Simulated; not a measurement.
Which method gave which barrier?

Saddle point of C2H12N2Si2, singlet (C₂H₁₂N₂Si₂ (CN[SiH]([SiH3])NC) → CH₇NSi₂ ([CH3][N][SiH][SiH3]) + CH₅N ([CH3][NH2]) (still joined by a long Si–N bond); bonds formed: N2–H6; bonds broken: N4–H6; bonds weakened to dative contacts: Si1–N2), PBE0-D4/def2-TZVP structure:

```xyz
18
angstrom
Si -0.5216 -0.3910 -0.0435
N 0.9075 0.2865 -1.0255
C 0.7386 0.7139 -2.4121
N -0.3805 0.9961 0.8421
C -0.9935 1.5883 1.9890
H 0.6757 1.0969 -0.1800
H -1.5959 -0.6080 -1.0725
Si 0.0872 -2.4813 0.8600
H 1.7973 -0.1755 -0.8733
H 0.6937 -0.1379 -3.0932
H -0.1969 1.2685 -2.4924
H 1.5580 1.3680 -2.7161
H -1.0247 0.9203 2.8624
H -2.0254 1.9213 1.8070
H -0.4316 2.4763 2.3010
H -0.7132 -2.7715 2.0816
H 1.5267 -2.4546 1.2554
H -0.1011 -3.6164 -0.0900
```

Computed with an electronic-structure code (basis: def2-TZVPP, with def2-QZVPP for the basis limit); correlated methods freeze the cores. Extrapolation: Hartree–Fock as exp(−7.88 √X), correlation as X^−2.97. Four methods, as single points on the PBE0-D4 structures, gave these electronic barriers from the start structure: 42.84, 47.76, 49.99, 63.59 kcal/mol.

(1) The methods were, in alphabetical order, CCSD(T), HF, PBE-D4, PBE0-D4. Which gave which? (A judgement: the text doesn't fix the answer.)

The T1 diagnostic stays at or below 0.015.

Answers

(1) The calculation gives: PBE-D4 42.84; PBE0-D4 47.76; CCSD(T) 49.99; HF 63.59 kcal/mol. For comparison, CCSD(T) at an estimated basis limit (MP2 extrapolated from triple and quadruple zeta, plus CCSD(T) − MP2 in triple zeta) gives 49.91 kcal/mol.

Labels in which every atom is bracketed show which atoms are joined, not bond orders.

For scale, one of the runs: CCSD(T)/def2-TZVPP, 376 basis functions, launched by `dft run in.yaml --threads 2 --pin off --events-out ev --progress --plain --max-ram 32768MiB --backend cuda --devices 0, --max-vram 18GiB`. The run took 38 s on 2 CPU threads of an AMD EPYC 7R13 and a share of one NVIDIA H100 (shared host), with 0.93 GiB of host memory at its peak.
